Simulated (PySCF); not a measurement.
Ranking problems on computed properties.

All species are isolated and taken at one optimised geometry, non-relativistic unless stated; the electronic structure was computed with PySCF and density fitting.

The conformers computed, where there is a choice (atom-mapped SMILES and torsion angles):
- `[CH3:1][SiH2:2][CH2:3][CH2:4][C:5](=[O:6])[CH2:7][SiH3:8]`: C1–Si2–C3–C4 -145°, Si2–C3–C4–C5 -46°, C3–C4–C5–O6 22°, C4–C5–C7–Si8 172°
- `[CH2:1]=[CH:2][CH2:3][Si:4]([CH3:5])([CH3:6])[O:7][SiH3:8]`: C1–C2–C3–Si4 -107°, C2–C3–Si4–C5 -75°, C3–Si4–O7–Si8 -18°
- `[CH3:1][CH2:2][CH2:3][Si:4]1([O:5][SiH3:6])[CH2:7][CH2:8]1`: C1–C2–C3–Si4 180°, C2–C3–Si4–O5 179°, C3–Si4–O5–Si6 -174°
- `[CH2:1]=[CH:2][CH+:3][CH2:4][O:5][CH2:6][CH3:7]`: C1–C2–C3–C4 0°, C2–C3–C4–O5 1°, C3–C4–O5–C6 -179°, C4–O5–C6–C7 -168°
- `[CH:1]#[C:2][Si@@H:3]([SiH2:4][CH3:5])[C@@H:6]1[CH2:7][C@@H:8]1[CH3:9]`: C2–Si3–Si4–C5 10°, C2–Si3–C6–C7 -117°

The conformers of `[H]/N=C1/CCC[C@](C)(F)C1` aren't listed.

Question: Rank by dipole moment, lowest first (PBE0/pcSseg-1 at GFN2-xTB geometries).
A. `CC#CC#C[C@@H](F)Cl`
B. `C1[Si](C1)(CCC)O[SiH3]`
C. `C=CC[Si](C)(C)O[SiH3]`
D. `O=C(CC[SiH2]C)C[SiH3]`

Answer: B (0.46 D), C (0.67 D), D (3.27 D), A (3.89 D).

Question: Rank by HOMO energy, lowest first (PBE0/pcSseg-1 at GFN2-xTB geometries).
A. `[SiH3]O[Si](C)(CC=C)C`
B. `C=C[CH+]COCC`
C. `C[SiH2]CCC(=O)C[SiH3]`
D. `[H]/N=C1/CCC[C@](C)(F)C1`
E. `CCC[Si]1(O[SiH3])CC1`

Answer: B (-12.40 eV), C (-7.54 eV), D (-7.12 eV), A (-6.97 eV), E (-6.38 eV).

By how much do the two ends of that ranking differ?

By 6.02 eV, between `CCC[Si]1(O[SiH3])CC1` and `C=C[CH+]COCC`.

Question: Rank by smallest rotational constant, lowest first (GFN2-xTB).
A. `[C-]#C`
B. `C#C[Si@@H]([SiH2]C)[C@@H]1C[C@@H]1C`
C. `C=CC[Si](C)(C)O[SiH3]`
D. `C[SiH2]CCC(=O)C[SiH3]`

Answer: D (0.535 GHz), B (0.606 GHz), C (0.829 GHz), A (42.427 GHz).

Give the two extremes of that set in cm⁻¹.

`C[SiH2]CCC(=O)C[SiH3]`: 0.0178 cm⁻¹; `[C-]#C`: 1.4152 cm⁻¹.

Question: Rank by HOMO–LUMO gap, lowest first (PBE0/pcSseg-1 at GFN2-xTB geometries).
A. `C[SiH2]CCC(=O)C[SiH3]`
B. `CC#CC#C[C@@H](F)Cl`
C. `Cc1cpc(Cl)c(C)p1`
D. `C=C[CH+]COCC`
E. `[H]/N=C1/CCC[C@](C)(F)C1`

Answer: D (3.40 eV), C (4.43 eV), B (6.14 eV), A (6.65 eV), E (7.26 eV).

By how much do the two ends of that ranking differ?

By 3.86 eV, between `[H]/N=C1/CCC[C@](C)(F)C1` and `C=C[CH+]COCC`.

Timing: 9 timed runs behind this (PBE0/pcSseg-1 NMR shielding; inputs of 3 to 23 atoms) needed 2 s to 2.1 min of wall time each (median 82 s), on one thread of Arm Neoverse N1 or Arm Neoverse V1 (where recorded). Some hosts were shared with other jobs, which can slow a run.
